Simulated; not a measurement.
Np I, 93 electrons, occupied as [Rn] 5f(up 3.5, down 0.5) 6d(up 0.5, down 0.5) 7s2 (fractional occupations, a model configuration).

All-electron calculation, scalar-relativistic Kohn-Sham, r2SCAN, spin-polarised, spherical densities, finite nucleus; meta-GGA in the generalised Kohn-Sham scheme; Fermi nuclear charge, rms radius 5.7436 fm. Program: a radial shooting solver on a logarithmic mesh with Libxc functionals.

Energy parts (hartree):
total: -28751.7264
kinetic: 33922.9488
electron-nucleus: -72874.6060
Hartree: 10681.2840
exchange-correlation: -481.3532

Orbitals (lengths in bohr, moments of r in powers of bohr; r(90%) holds 90 % of the orbital's charge):
| orbital | occ. | eigenvalue (hartree) | r(90%) |
|---|---|---|---|
| 1s down | 1 | -4378.988 | 0.0249 |
| 1s up | 1 | -4378.988 | 0.0249 |
| 2s down | 1 | -823.5940 | 0.0882 |
| 2s up | 1 | -823.5938 | 0.0882 |
| 2p down | 3 | -681.9905 | 0.0862 |
| 2p up | 3 | -681.9904 | 0.0862 |
| 3s up | 1 | -209.2933 | 0.214 |
| 3s down | 1 | -209.2783 | 0.214 |
| 3p up | 3 | -169.9461 | 0.224 |
| 3p down | 3 | -169.9305 | 0.224 |
| 3d up | 5 | -136.1950 | 0.211 |
| 3d down | 5 | -136.1833 | 0.211 |
| 4s up | 1 | -54.03972 | 0.449 |
| 4s down | 1 | -54.03240 | 0.450 |
| 4p up | 3 | -41.14415 | 0.489 |
| 4p down | 3 | -41.13927 | 0.489 |
| 4d up | 5 | -28.26505 | 0.520 |
| 4d down | 5 | -28.25912 | 0.520 |
| 4f up | 7 | -14.71147 | 0.537 |
| 4f down | 7 | -14.69891 | 0.537 |
| 5s up | 1 | -12.15557 | 0.924 |
| 5s down | 1 | -12.11134 | 0.922 |
| 5p up | 3 | -8.16783 | 1.05 |
| 5p down | 3 | -8.10473 | 1.05 |
| 5d up | 5 | -3.95756 | 1.26 |
| 5d down | 5 | -3.87641 | 1.25 |
| 6s up | 1 | -1.90999 | 2.04 |
| 6s down | 1 | -1.83658 | 2.07 |
| 6p up | 3 | -0.93579 | 2.56 |
| 6p down | 3 | -0.88427 | 2.60 |
| 5f up | 3.5 | -0.18507 | 2.25 |
| 7s up | 1 | -0.16563 | 5.84 |
| 7s down | 1 | -0.15744 | 6.04 |
| 5f down | 0.5 | -0.10434 | 2.39 |
| 6d up | 0.5 | -0.08957 | 4.98 |
| 6d down | 0.5 | -0.06903 | 5.41 |

The highest occupied level is 6d down at -1.878 eV. Summed over all electrons, <r^2> = 103.8 bohr^2, which gives a Langevin (diamagnetic) susceptibility term of -82.2 x 10^-6 cm^3/mol. The spin density at the nucleus is 11.73 e/bohr^3 (1s 0.10, 2s -0.44, 3s -10.58, 4s 13.67, 5s -47.80, 6s 42.38, 7s 14.41). The density falls to 0.001 e/bohr^3 at r = 5.37 bohr.

Run time: the run behind this took 0.31 s of wall time on one thread (processor not recorded).
